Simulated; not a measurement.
Reaction (formal exchange of groups at the Si–C bond): `FC(F)[SiH2][SiH3]` + `O[SiH2]S` → `O[SiH](S)[SiH2][SiH3]` + `FCF`

Program: an electronic-structure code. Geometries: PBE0-D4/def2-TZVP. ΔE: electronic, gas phase. CCSD(T)/CBS adds triple-zeta CCSD(T) − MP2 to the extrapolated MP2 energy (def2 sets, frozen cores). This one scheme is used for every species. DFT in def2-TZVPP. B3LYP here is the variant with VWN-RPA as its local correlation; programs differ in this. Each species was taken in one conformer, which may not be the lowest.

`FC(F)[SiH2][SiH3]`:

```xyz
11

F    -0.026   -2.112    0.827
C    -0.560   -0.953    1.315
F     0.343   -0.433    2.199
Si   -0.868    0.290   -0.122
Si    1.154    0.737   -1.211
H    -1.455   -1.224    1.888
H    -1.462    1.513    0.480
H    -1.866   -0.335   -1.031
H     1.719   -0.519   -1.765
H     2.118    1.343   -0.258
H     0.904    1.692   -2.323
```

`O[SiH2]S`:

Z-matrix (Å, degrees):
```
Si
S 1 2.133
O 1 1.642 2 113.5
H 1 1.478 2 111.7 3 117.8
H 1 1.484 2 102.9 3 -122.0
H 2 1.344 1 94.6 3 -65.2
H 3 0.959 1 117.2 2 -51.2
```

`O[SiH](S)[SiH2][SiH3]`:

```xyz
13

O     1.135    2.610    0.255
Si    0.969    0.974    0.345
S     2.300   -0.080   -0.972
Si   -1.210    0.437   -0.288
Si   -1.482   -1.878   -0.091
H     2.023    2.971    0.304
H     1.298    0.478    1.711
H     3.196   -0.366   -0.014
H    -1.429    0.857   -1.700
H    -2.188    1.153    0.579
H    -2.905   -2.263   -0.292
H    -0.646   -2.574   -1.103
H    -1.060   -2.320    1.266
```

`FCF`:

Cartesian coordinates in Å:
```
F 0.267 -0.283 -1.251
C -0.066 -0.013 0.031
F 1.005 0.532 0.649
H -0.883 0.713 0.037
H -0.322 -0.950 0.533
```

```csv
level,ΔE (kJ/mol)
B3LYP-D4,-32.5
ωB97M-V,-25.4
PBE0,-37.7
B3LYP,-24.8
HF/def2-TZVPP,-24.1
CCSD(T)/def2-TZVPP,-33.5
HF/def2-QZVPP,-23.4
HF/CBS(def2),-23.3
```

(1) What does CCSD(T)/CBS give? (Best estimate.)

Largest T1 diagnostic among the species: 0.013.

Results:

(1) Computed: -33.2 kJ/mol. The listed levels differ from it by 0.7, 7.8, -4.5, 8.4, 9.1, -0.3, 9.8, 9.9 kJ/mol.

In def2-TZVPP, CCSD(T) changes the Hartree–Fock value by −9.3 kJ/mol (the triples alone add −1.6 kJ/mol) and MP2 changes it by −9.6 kJ/mol. The D4 term adds −7.7 kJ/mol with B3LYP and −4.7 kJ/mol with PBE0; it sums over pairs of atoms, weighted by their polarisabilities, and B3LYP, whose exchange is more repulsive, gets the larger term.

CCSD(T)/CBS has its own doubt, a few kJ/mol and more with outer-core shells, so smaller differences from it don't rank the levels.

Wall-clock times of runs on species here (5 to 13 atoms): PBE0-D4/def2-TZVPP single point (4 runs), 0.45 to 6 s each; B97M-V/def2-TZVPP single point (3 runs), 1.3 to 12 s each; wB97M-V/def2-TZVPP single point (4 runs), 1.6 to 17 s each; MP2/def2-QZVPP single point (3 runs), 18 to 23 s each; PBE0-D4/def2-TZVP relaxation (4 runs), 2.4 s to 1.7 min each; PBE0-D4/def2-TZVP vibrational analysis (3 runs), 7 s to 2.6 min each. They ran on 2 to 4 threads of various AMD EPYC and Arm Neoverse processors (where recorded). Some hosts were shared, so the times are rough. The program was a development build.
